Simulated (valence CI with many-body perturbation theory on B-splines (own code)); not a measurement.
**E1 line list for Ac LVII**

Calculated by configuration interaction combined with many-body perturbation theory (CI+MBPT): five valence electrons over a frozen Dirac-Fock core [Ar] 3d10, radial functions for each j: 9 s, 9 p, 8 d, 6 f, 3 g, 1 h, with the one-electron correlation potential Σ1 (screened to all orders), the two-electron term Σ2, the three-electron term Σ3, Breit, model QED; selected single and double excitations, second order for the rest (own B-spline code, finite nucleus).

No measured spectrum was set against this ion. As an estimate, large intervals hold to a few tenths of a per cent, small ones and those within an open d or f shell to about a per cent. Among the levels kept, up to 350 cm⁻¹ of a level comes from second order outside the variational space, and about a tenth of that is noise between levels of different J, which matters for small intervals.

Lines 1 to 50 of 199 in falling wavelength, among levels below 712.45 eV, chosen from the strongest by gf and those to the six lowest levels. Wavelengths and rates use the calculated energies. Electric multipoles are in the length gauge, E1 and E2 with the static RPA response of the core. Weak lines are less certain than strong ones. Lines between different terms over intervals too small for the method are left out, as are lines whose strength nearly cancels. The highest levels of a list are the least certain.

Levels are named by their leading jj configuration (3d3/2^4 stands for four electrons in 3d with j = 3/2), which in mixed levels can hold well under half, so a name can repeat and another be missing. Letters in brackets count levels of one name in rising energy.

| λ vac (Å) | Upper | Lower | A (s⁻¹) | log gf | Branch % |
| --- | --- | --- | --- | --- | --- |
| 844.0 | (4s^2 4p1/2^2 4d5/2) J=5/2 | (4s^2 4p1/2 4p3/2^2) J=5/2 | 1.06e+05 | -4.17 | 0.0 |
| 572.6 | (4s^2 4p1/2^2 4d5/2) J=5/2 | (4s^2 4p1/2 4p3/2^2) J=3/2 | 1.52e+05 | -4.35 | 0.0 |
| 301.4 | (4s^2 4p1/2 4p3/2^2) J=3/2 | (4s^2 4p1/2^2 4d3/2) J=3/2 | 2.47e+04 | -5.87 | 0.0 |
| 257.7 | (4s^2 4p1/2 4p3/2^2) J=5/2 | (4s^2 4p1/2^2 4d3/2) J=3/2 | 3.87e+06 | -3.64 | 9.4 |
| 217.1 | (4s^2 4p1/2 4p3/2^2) J=1/2 | (4s^2 4p1/2^2 4d3/2) J=3/2 | 5.05e+04 | -6.15 | 0.1 |
| 113.9 | (4s 4p1/2^2 4p3/2 4d3/2) J=3/2 [a] | (4s^2 4p1/2 4p3/2 4d3/2) J=1/2 [b] | 1.97e+09 | -1.82 | 1.2 |
| 113.6 | (4s 4p1/2^2 4p3/2 4d3/2) J=5/2 [a] | (4s^2 4p1/2 4p3/2 4d3/2) J=3/2 [b] | 5.12e+09 | -1.23 | 6.3 |
| 113.6 | (4s 4p1/2^2 4p3/2 4d3/2) J=1/2 [a] | (4s^2 4p1/2 4p3/2 4d3/2) J=1/2 [b] | 2.29e+09 | -2.05 | 3.4 |
| 104.5 | (4s 4p1/2^2 4p3/2 4d3/2) J=7/2 | (4s^2 4p1/2 4p3/2 4d3/2) J=5/2 [b] | 1.32e+10 | -0.76 | 15.8 |
| 98.66 | (4s 4p1/2^2 4p3/2 4d5/2) J=3/2 [a] | (4s^2 4p1/2 4p3/2 4d5/2) J=1/2 | 1.64e+09 | -2.02 | 0.3 |
| 97.73 | (4s 4p1/2^2 4p3/2 4d3/2) J=3/2 [b] | (4s^2 4p1/2 4p3/2 4d3/2) J=1/2 [b] | 5.04e+09 | -1.54 | 0.4 |
| 97.16 | (4s 4p1/2^2 4p3/2 4d5/2) J=3/2 [a] | (4s^2 4p1/2 4p3/2 4d5/2) J=3/2 [b] | 1.61e+09 | -2.04 | 0.3 |
| 96.88 | (4s 4p1/2^2 4p3/2 4d3/2) J=3/2 [b] | (4s^2 4p1/2 4p3/2 4d3/2) J=3/2 [b] | 1.22e+10 | -1.16 | 1.0 |
| 96.15 | (4s 4p1/2^2 4p3/2 4d5/2) J=9/2 | (4s^2 4p1/2 4p3/2 4d5/2) J=9/2 | 1.51e+10 | -0.68 | 34.2 |
| 95.79 | (4s 4p1/2 4p3/2^3) J=3/2 [a] | (4s^2 4p3/2^3) J=3/2 | 2.66e+09 | -1.83 | 0.1 |
| 95.35 | (4s 4p1/2^2 4p3/2 4d5/2) J=7/2 [a] | (4s^2 4p1/2 4p3/2 4d5/2) J=7/2 [b] | 9.50e+09 | -0.98 | 1.2 |
| 94.97 | (4s 4p1/2^2 4p3/2 4d3/2) J=3/2 [b] | (4s^2 4p1/2 4p3/2 4d3/2) J=5/2 [b] | 2.39e+09 | -1.89 | 0.2 |
| 94.71 | (4s 4p1/2^2 4p3/2 4d3/2) J=5/2 [a] | (4s^2 4p1/2 4p3/2 4d3/2) J=7/2 | 4.38e+09 | -1.45 | 5.4 |
| 94.34 | (4s 4p1/2^2 4p3/2 4d5/2) J=7/2 [a] | (4s^2 4p1/2 4p3/2 4d5/2) J=5/2 [b] | 1.36e+10 | -0.84 | 1.8 |
| 93.20 | (4s 4p1/2^2 4p3/2^2) J=5/2 | (4s^2 4p1/2 4p3/2^2) J=5/2 | 1.70e+10 | -0.88 | 3.1 |
| 91.76 | (4s 4p1/2^2 4p3/2 4d3/2) J=1/2 [b] | (4s^2 4p1/2 4p3/2 4d3/2) J=1/2 [b] | 1.80e+10 | -1.34 | 0.8 |
| 91.08 | (4s 4p1/2^2 4p3/2 4d3/2) J=5/2 [b] | (4s^2 4p1/2 4p3/2 4d3/2) J=3/2 [b] | 2.92e+09 | -1.66 | 0.1 |
| 91.01 | (4s 4p1/2^2 4p3/2 4d3/2) J=1/2 [b] | (4s^2 4p1/2 4p3/2 4d3/2) J=3/2 [b] | 8.63e+09 | -1.67 | 0.4 |
| 90.54 | (4s 4p1/2^2 4p3/2 4d5/2) J=9/2 | (4s^2 4p1/2 4p3/2 4d5/2) J=7/2 [a] | 2.89e+10 | -0.45 | 65.6 |
| 90.39 | (4s 4p1/2^2 4p3/2 4d3/2) J=5/2 [a] | (4s^2 4p1/2 4p3/2 4d3/2) J=3/2 [a] | 7.04e+09 | -1.29 | 8.7 |
| 89.92 | (4s 4p1/2^2 4p3/2 4d3/2) J=7/2 | (4s^2 4p1/2 4p3/2 4d3/2) J=7/2 | 2.13e+10 | -0.69 | 25.4 |
| 89.89 | (4s 4p1/2^2 4p3/2 4d3/2) J=3/2 [a] | (4s^2 4p1/2 4p3/2 4d3/2) J=1/2 [a] | 4.24e+09 | -1.69 | 2.5 |
| 89.83 | (4s 4p1/2^2 4p3/2 4d5/2) J=5/2 [a] | (4s^2 4p1/2 4p3/2 4d5/2) J=5/2 [a] | 2.21e+10 | -0.80 | 2.8 |
| 89.83 | (4s 4p1/2^2 4p3/2 4d3/2) J=3/2 [a] | (4s^2 4p1/2 4p3/2 4d3/2) J=3/2 [a] | 1.70e+10 | -1.09 | 10.2 |
| 89.71 | (4s 4p1/2^2 4p3/2 4d3/2) J=5/2 [a] | (4s^2 4p1/2 4p3/2 4d3/2) J=5/2 [a] | 2.11e+10 | -0.82 | 26.1 |
| 89.68 | (4s 4p1/2^2 4p3/2 4d3/2) J=1/2 [a] | (4s^2 4p1/2 4p3/2 4d3/2) J=1/2 [a] | 2.57e+10 | -1.21 | 38.0 |
| 89.62 | (4s 4p1/2^2 4p3/2 4d3/2) J=1/2 [a] | (4s^2 4p1/2 4p3/2 4d3/2) J=3/2 [a] | 1.11e+10 | -1.57 | 16.4 |
| 89.39 | (4s 4p1/2^2 4p3/2 4d3/2) J=5/2 [b] | (4s^2 4p1/2 4p3/2 4d3/2) J=5/2 [b] | 1.34e+10 | -1.02 | 0.5 |
| 89.21 | (4s 4p1/2^2 4p3/2 4d5/2) J=7/2 [b] | (4s^2 4p1/2 4p3/2 4d5/2) J=7/2 [b] | 8.16e+09 | -1.11 | 0.4 |
| 89.16 | (4s 4p1/2^2 4p3/2 4d3/2) J=3/2 [a] | (4s^2 4p1/2 4p3/2 4d3/2) J=5/2 [a] | 1.73e+10 | -1.08 | 10.3 |
| 88.75 | (4s 4p1/2^2 4p3/2 4d5/2) J=1/2 | (4s^2 4p1/2 4p3/2 4d5/2) J=1/2 | 5.10e+09 | -1.92 | 0.6 |
| 88.57 | (4s 4p1/2^2 4p3/2^2) J=5/2 | (4s^2 4p1/2 4p3/2^2) J=3/2 | 2.45e+10 | -0.76 | 4.4 |
| 88.32 | (4s 4p1/2^2 4p3/2 4d5/2) J=7/2 [b] | (4s^2 4p1/2 4p3/2 4d5/2) J=5/2 [b] | 1.28e+10 | -0.92 | 0.6 |
| 88.18 | (4s 4p1/2^2 4p3/2 4d5/2) J=5/2 [a] | (4s^2 4p1/2 4p3/2 4d5/2) J=3/2 [a] | 2.83e+10 | -0.70 | 3.6 |
| 88.04 | (4s 4p1/2 4p3/2^3) J=5/2 | (4s^2 4p3/2^3) J=3/2 | 2.80e+10 | -0.71 | 1.5 |
| 87.54 | (4s 4p1/2^2 4p3/2 4d5/2) J=1/2 | (4s^2 4p1/2 4p3/2 4d5/2) J=3/2 [b] | 4.54e+10 | -0.98 | 5.7 |
| 86.66 | (4s 4p1/2^2 4p3/2 4d5/2) J=3/2 [b] | (4s^2 4p1/2 4p3/2 4d5/2) J=1/2 | 2.52e+10 | -0.94 | 1.2 |
| 86.15 | (4s 4p1/2^2 4p3/2^2) J=1/2 | (4s^2 4p1/2 4p3/2^2) J=1/2 | 5.51e+10 | -0.91 | 4.5 |
| 85.50 | (4s 4p1/2^2 4p3/2 4d5/2) J=3/2 [b] | (4s^2 4p1/2 4p3/2 4d5/2) J=3/2 [b] | 3.32e+10 | -0.84 | 1.6 |
| 85.40 | (4s 4p1/2^2 4p3/2 4d3/2) J=7/2 | (4s^2 4p1/2 4p3/2 4d3/2) J=5/2 [a] | 4.82e+09 | -1.37 | 5.8 |
| 85.00 | (4s 4p1/2^2 4p3/2 4d5/2) J=3/2 [a] | (4s^2 4p1/2 4p3/2 4d5/2) J=5/2 [a] | 4.06e+10 | -0.75 | 6.4 |
| 84.99 | (4s 4p1/2^2 4p3/2^2) J=3/2 | (4s^2 4p1/2 4p3/2^2) J=1/2 | 2.99e+07 | -3.89 | 0.0 |
| 83.77 | (4s 4p1/2^2 4p3/2 4d5/2) J=7/2 [a] | (4s^2 4p1/2 4p3/2 4d5/2) J=9/2 | 1.74e+10 | -0.83 | 2.2 |
| 83.52 | (4s 4p1/2^2 4p3/2 4d5/2) J=3/2 [a] | (4s^2 4p1/2 4p3/2 4d5/2) J=3/2 [a] | 1.18e+10 | -1.31 | 1.9 |
| 81.85 | (4s 4p1/2^2 4p3/2 4d5/2) J=5/2 [b] | (4s^2 4p1/2 4p3/2 4d5/2) J=7/2 [b] | 5.66e+10 | -0.47 | 2.3 |

Timing: the calculation behind this took 3.7 min of wall time on one thread of Arm Neoverse V1. The host was shared with other jobs.
